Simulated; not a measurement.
The numbers below are computed, except where a source is named.
Removal energies from the einsteinium ion Es5+, [Rn] 5f(5/2: 6, 7/2: 2), by Delta-SCF beside the eigenvalue of the level emptied. Code: a radial shooting solver on a logarithmic mesh with Libxc functionals. Model: Dirac Kohn-Sham, relativistic LDA (MacDonald-Vosko exchange, VWN5 correlation), spin-unpolarised, spherical densities, finite nucleus; Fermi nuclear charge, rms radius of each element as measured or else 0.836 A^(1/3) + 0.57 fm. Sub-shells are occupied by j as written (lower j first in brackets).

removed from                         final configuration  Delta-SCF (eV)  -eigenvalue (eV)
5f7/2                            [Rn] 5f(5/2: 6, 7/2: 1)          75.941            66.715
5f5/2                            [Rn] 5f(5/2: 5, 7/2: 2)          78.199            68.854
6p3/2         [Hg] 5f(5/2: 6, 7/2: 2) 6p(1/2: 2, 3/2: 3)          84.673            77.655
6p1/2         [Hg] 5f(5/2: 6, 7/2: 2) 6p(1/2: 1, 3/2: 4)          102.18            94.386

Cost: 5 timed runs behind this took 0.27 s of wall time each, on one thread (processor not recorded).
